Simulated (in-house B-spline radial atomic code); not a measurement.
**Ionising Ra²⁺ with different functionals**

Computed with a radial B-spline atomic code at the basis-set limit: four-component Dirac-Coulomb Hamiltonian, Fermi nucleus of rms radius 5.7211 fm, spin-restricted, spherical fractional occupations for the functionals. The ionisation energy is the difference of two self-consistent energies, [Xe] 4f14 5d10 6s2 6p6 → [Xe] 4f14 5d10 6s2 6p5, without Breit or QED terms; ε is the level of the shell that loses the electron (mean over j). The electron is taken from both j subshells in proportion to 2j + 1, so the result is a j average, not the step between ground levels.

Hybrids are left out here: with spherical fractional occupations of an open shell their exact exchange keeps a self-interaction that integer-occupation calculations don't have.

| method | rung | ΔSCF (eV) | -ε(6p) (eV) |
| --- | --- | --- | --- |
| LDA VWN5 | LDA | 34.42 | 29.24 |
| relativistic LDA | LDA | 34.38 | 29.21 |
| LDA PW92 | LDA | 34.41 | 29.24 |
| LDA exchange-only | LDA | 32.97 | 27.82 |
| PBE | GGA | 34.18 | 29.02 |
| PBEsol | GGA | 34.23 | 29.06 |
| BLYP | GGA | 33.98 | 28.82 |
| RPBE | GGA | 34.13 | 28.97 |
| PW91 | GGA | 34.25 | 29.09 |
| BP86 | GGA | 34.30 | 29.14 |
| AM05 | GGA | 34.21 | 29.05 |
| OLYP | GGA | 34.18 | 29.01 |

How do they compare with the NIST value?

NIST lists 31 eV ± 1.6 (tabulated theory, ground level to ground level). Errors run from +1.97 to +3.42 eV. The correlated functionals all miss on the same side by more than they spread, so the cause is common to them (Breit-QED terms, spin polarisation, the choice among j levels, multiplet and fine-structure energies, or a listed next ion that isn't the cheapest removal here) and closeness doesn't rank the functionals.

Cost: 12 timed runs behind this took 2.7 to 3.2 s of wall time each (median 2.9 s), on one thread (processor not recorded).
